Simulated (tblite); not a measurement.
C₇H₁₃N₃.
Numbering: `[CH3:1][CH2:2][C:3]([CH3:4])([CH3:5])[n:6]1[cH:7][n:8][n:9][cH:10]1` (hydrogens: H11, H12, H13 on C1; H14, H15 on C2; H16, H17, H18 on C4; H19, H20, H21 on C5; H22 on C7; H23 on C10)

Cartesian coordinates in Å at the GFN2-xTB level; atoms count from 1:
```xyz
23
C7H13N3 angstrom
C      1.9652    1.0755    0.0426
C      1.2410    0.0403   -0.8117
C     -0.0002   -0.5756   -0.1349
C      0.3871   -1.3321    1.1353
C     -0.6917   -1.5428   -1.1052
N     -0.9392    0.4882    0.1889
C     -1.4924    0.8460    1.3807
N     -2.2939    1.8568    1.2331
N     -2.2917    2.1945   -0.0657
C     -1.4893    1.3819   -0.6814
H      1.2806    1.8531    0.3749
H      2.7525    1.5468   -0.5403
H      2.4231    0.6183    0.9159
H      0.9318    0.5097   -1.7480
H      1.9277   -0.7698   -1.0633
H      1.1347   -2.0830    0.8926
H      0.8029   -0.6634    1.8837
H     -0.4792   -1.8365    1.5579
H     -0.9490   -1.0446   -2.0369
H     -1.6057   -1.9322   -0.6608
H     -0.0331   -2.3775   -1.3308
H     -1.3003    0.3642    2.3151
H     -1.2855    1.4090   -1.7316
```

Level: GFN2-xTB in tblite, geometry and Hessian alike; calculated harmonic values, unscaled, isolated species. Errors from tens to a few hundred cm⁻¹ against measured bands are possible. One conformer, not necessarily the lowest.

Harmonic wavenumbers (cm⁻¹): 38.4, 70.5, 130.3, 199.5, 203.6, 228.5, 252.4, 297.0, 339.1, 349.7, 363.0, 459.5, 503.1, 608.1, 644.7, 675.2, 808.5, 810.3, 817.4, 846.2, 936.0, 950.7, 960.9, 1006.8, 1020.5, 1038.3, 1063.3, 1075.6, 1098.6, 1150.6, 1169.2, 1191.8, 1213.1, 1227.5, 1269.6, 1311.2, 1340.6, 1389.4, 1403.6, 1419.0, 1421.8, 1478.5, 1480.3, 1487.8, 1490.6, 1491.8, 1497.4, 1501.8, 1503.2, 1516.8, 2978.3, 2993.3, 3030.5, 3035.3, 3036.4, 3040.6, 3041.8, 3045.3, 3049.1, 3050.0, 3054.4, 3186.1, 3203.8.

A = 2074, B = 1068, C = 994.6 MHz; mass 139.111 u (most abundant isotopes); point group C1, symmetry number 1.

Problem. What is the zero-point energy?

Solution. ½Σν̃ = 43248 cm⁻¹ = 123.65 kcal/mol.

Problem. Give the ideal-gas entropy at 298.15 K and 1 bar in the rigid-rotor, harmonic-oscillator model (classical rotation).

Solution. Translation 40.73, rotation 29.37, vibration 29.81: S = 99.9 cal/(mol K).

Problem. And Cp and H(298.15 K) − H(0)?

Solution. Cp = 41.20 cal/(mol K), of which vibrations give 33.25 (their classical limit is 63 R = 125.2); H(298.15 K) − H(0) = 7.17 kcal/mol without the zero-point energy, 4.80 from vibrations.

Problem. Blend soft modes into free rotors: weight 1/[1 + (100 cm⁻¹/ν̃)⁴] for the oscillator and the rest for a rotor with moment μB/(μ + B), μ = h/(8π²ν), B = 10⁻⁴⁴ kg m². What vibrational entropy results?

Solution. 27.49 cal/(mol K) in place of 29.81, which changes −T·S at 298.15 K by +0.69 kcal/mol.

Problem. How do the functions run with temperature in this model?

Solution. 
```
T (K)  S (cal/(mol K))  Cp (cal/(mol K))  H − H(0) (kcal/mol)  G − H(0) (kcal/mol)  ln q(vib)
  150             78.2              24.3                 2.35                -9.38       2.94
  250             93.2              35.4                 5.33               -17.97       5.60
  400            113.8              53.6                12.00               -33.50       9.70
  600            139.5              73.6                24.84               -58.86      15.30
  900            173.4              93.1                50.09              -105.94      23.54
```

q(vib) and H(0) count from the zero-point level.

Hindered rotation and anharmonicity are outside this model. Other conformers, if any are populated, would add a mixing term that is left out. The structure is chiral; the term R ln 2 for an equal mix with its mirror image is left out.
